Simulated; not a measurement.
CH26Sn15, a nanocrystal cut from the lattice of tin (1 of the caps CH3). Total charge 0; singlet. Geometry PBE-D4/def2-SVP, basis def2-SVP.

```tsv
atom	x (Å)	y (Å)	z (Å)
Sn1	0.701	-0.637	5.125
Sn2	2.391	2.548	-3.435
Sn3	1.537	0.955	0.813
Sn4	-2.596	1.524	2.769
Sn5	-1.757	3.133	-1.519
Sn6	-2.146	-1.380	-0.762
Sn7	-2.973	-2.989	3.525
Sn8	-1.309	0.247	-5.049
Sn9	2.179	-0.983	2.755
Sn10	-2.065	-0.552	4.603
Sn11	3.026	0.559	-1.547
Sn12	-0.379	2.660	-3.934
Sn13	-1.785	-3.523	1.031
Sn14	-0.988	-1.914	-3.275
Sn15	-1.242	1.061	0.332
C16	5.165	0.517	-1.094
H17	1.064	-1.897	6.267
H18	1.179	0.865	5.855
H19	3.251	2.296	-4.926
H20	2.904	4.091	-2.821
H21	1.977	2.504	1.484
H22	-2.093	3.051	3.432
H23	-4.306	1.640	2.474
H24	-1.269	4.656	-0.836
H25	-3.467	3.237	-1.816
H26	-3.863	-1.202	-1.011
H27	-2.674	-4.291	4.637
H28	-4.694	-2.896	3.303
H29	-0.502	-0.080	-6.553
H30	-3.001	0.408	-5.408
H31	3.883	-0.920	3.103
H32	1.862	-2.560	2.105
H33	-2.913	-0.245	6.096
H34	5.359	-0.262	-0.332
H35	5.732	0.283	-2.016
H36	5.484	1.502	-0.705
H37	2.582	-0.992	-2.200
H38	-0.708	3.955	-5.055
H39	-0.085	-3.800	1.244
H40	-2.453	-4.976	0.350
H41	0.701	-2.244	-3.056
H42	-1.705	-3.349	-3.948
```

```tsv
run	HOMO (eV)	LUMO (eV)
A	-6.55	-2.04
B	-5.95	-2.59
C	-5.72	-2.72
D	-6.69	-2.00
```

In the def2 sets Sn takes a core potential; there is no spin–orbit coupling. Single mean-field runs in def2-SVP are fitted with def2-universal-jkfit.

**Question.** The runs used PBE, PBE0, r2SCAN, r2SCAN0. Estimate which is which.

**Answer.** A PBE0 (25 % exact exchange); B r2SCAN (0 % exact exchange); C PBE (0 % exact exchange); D r2SCAN0 (25 % exact exchange). Exact exchange lowers occupied and raises empty levels; among semilocal functionals meta-GGAs tend to open the gap a little, and such runs are hard to tell apart. The gap grows from 3.00 eV (PBE) to 4.69 eV (r2SCAN0).

Cost: 4 timed runs behind this (inputs of 42 atoms) took 5.5 to 7.5 s of wall time each, on one NVIDIA H100 GPU, with 2 threads of AMD EPYC 7R13. For example: PBE-D4/def2-SVP single point, 7.5 s. Launch command: `dft run in.yaml --threads 2 --pin off --events-out ev --progress --plain --max-ram 20480MiB --backend cuda --devices 0, --max-vram 18GiB`. The hosts and some GPUs were shared with other jobs. The program was a development build.
